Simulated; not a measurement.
Someone proposes this structure and relaxes it. [Mo(O)3]+ (intended: bonds Mo1–O2, Mo1–O3, Mo1–O4), all coordinates scaled by 1.25.

```xyz
4

Mo     0.0000     0.0000     0.0000
O     -1.4115    -1.4917    -0.1709
O     -0.0940     1.6529    -1.2271
O      1.5055    -0.1612     1.3980
```
Charge +1, spin multiplicity 2.

Q: Does this structure survive relaxation with B3LYP (VWN5)-D3(BJ)/def2-TZVP with def2 ECPs, unrestricted as run, and what comes out?

A: After 9 energy evaluations the energy has fallen by 449.3 kJ/mol and the intended bonds are there. The end point (C2v): first-order saddle, 210i cm⁻¹. The lowest imaginary mode moves mainly O2, O3, O4, Mo1.
Followed downhill from there, the structure relaxes by a further 55.3 kJ/mol and now the bonds are those of the previous point (now against before: Mo–O 1.67/1.84 against 1.66/1.88 Å; sorted bond angles differing by up to 19°, as the planar ion turns pyramidal). The end point (Cs): minimum.

Final geometry:
Distances (Å): Mo1–O2 1.667, Mo1–O3 1.667, Mo1–O4 1.837; angles (°): O2–Mo1–O3 106.9, O2–Mo1–O4 104.6, O3–Mo1–O4 104.6.

At the end point <S²> = 0.77. Spin–orbit coupling is left out, which matters for heavy atoms. The multiplicity was held at 2; other spin states were not compared, and one may lie lower. Bonds are judged by distance (1.2 times the sum of covalent radii, 1.32 for bridging hydrogen, 1.5 where pieces are held stiffly; atoms across a flat four-ring of two O, N, S or halogen bridges, and doubly bridged s-block atoms, are not joined).
